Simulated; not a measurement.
Coupled-cluster diagnostics for the cluster NiI₂ (the lowest singlet isomer of a short search).

Geometry of the singlet (r2SCAN-D4/def2-TZVP):

```
atom   x (Å)   y (Å)   z (Å)
 Ni1   0.215  -0.813  -0.423
  I2  -1.645  -0.366   0.914
  I3   1.429   1.179  -0.491
```

In the def2 sets I takes a core potential; there is no spin–orbit coupling. Correlated methods freeze 13 core orbitals; core or outer-core shells of Ni, I are correlated, in sets that lack core-valence functions. At PBE0-D4/def2-TZVP a triplet of charge 0 lies 1.23 eV below the restricted singlet, each at its own geometry. The structure comes from a short search, and lower isomers may exist.

Question: Estimate the CCSD(T) correlation energy, the shares of MP2 and (T), T1 and the reference's ⟨S²⟩ for: charge 0, singlet, own geometry in def2-TZVPP; and the rough time on 4 threads of Arm Neoverse V2 on a shared host.

Answer: 
```tsv
state	basis	correlation (eV)	MP2 share (%)	(T) share (%)	T1	⟨S²⟩ (pure)	wall time	remarks
charge 0, singlet, own geometry	def2-TZVPP	-47.183	100.6	3.8	0.069	0.00 (0.00)	23 s	large T1, restricted SCF unstable
```
Customary marks for T1 are 0.02 (closed shells), 0.045 (open shells) and about 0.05 (3d metals). T1 exceeds 0.02 in 1 of 1 rows and 0.045 in 1; the higher it lies, the less the single-reference result can be trusted.
